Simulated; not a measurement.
Reactions of CH$_{5}$AlBF$_{2}$N (`NC(F)[B](F)[AlH2]`).

Calculated with an electronic-structure code (gas phase, PBE0-D4/def2-TZVP geometries, no zero-point term in ΔE). CCSD(T)/CBS is the MP2 limit (def2-TZVPP, def2-QZVPP) plus CCSD(T) − MP2 in def2-TZVPP, frozen cores. DFT in def2-TZVPP. Elements past krypton have def2 core potentials. For I, Se outer-core shells are correlated without core-valence functions, which leaves a few kJ/mol of doubt a bond. Scalar relativity is left out up to krypton. One conformer a species, not always the lowest. Close contacts that the SMILES don't draw, and that count in the energies: Al···N 2.15 Å in `NC(F)[B](F)[AlH2]`; Cl···Al 2.53 Å in `[AlH2][CH2]C(Cl)Cl`.

| reaction | PBE0-D4 (eV) | r2SCAN-D4 (eV) | CCSD(T)/CBS(def2) (eV) |
| --- | --- | --- | --- |
| `NC(F)[B](F)[AlH2]` + H₂Se → `NC(F)[SeH]` + `F[BH][AlH2]` | 1.03 | 1.03 | 1.00 |
| `NC(F)[B](F)[AlH2]` + `CC1([SiH3])BC1` → `[AlH2][C]1([SiH3])BC1` + `CB(F)C(N)F` | -1.04 | -1.13 | -1.11 |
| `NC(F)[B](F)[AlH2]` + `O[SiH2]F` → `NC(F)O[SiH2]F` + `F[BH][AlH2]` | 0.87 | 0.85 | 0.86 |
| `NC(F)[B](F)[AlH2]` + `CI` → `[AlH2][I]` + `CB(F)C(N)F` | -2.17 | -2.25 | -2.19 |
| `NC(F)[B](F)[AlH2]` + `CCC(Cl)Cl` → `[AlH2][CH2]C(Cl)Cl` + `CB(F)C(N)F` | -0.64 | -0.75 | -0.62 |

Largest T1 diagnostic: 0.014, for `F[BH][AlH2]`.

Wall times of runs on species here (3 to 14 atoms): PBE0-D4/def2-TZVPP single point (13 runs), 0.56 to 7.5 s each; CCSD(T)/def2-TZVPP single point (13 runs), 1.4 s to 6.3 min each. They ran on 2 to 4 threads of various AMD EPYC, Arm Neoverse and Intel Xeon processors (where recorded). Some hosts were shared, so the times are rough. The program was a development build.
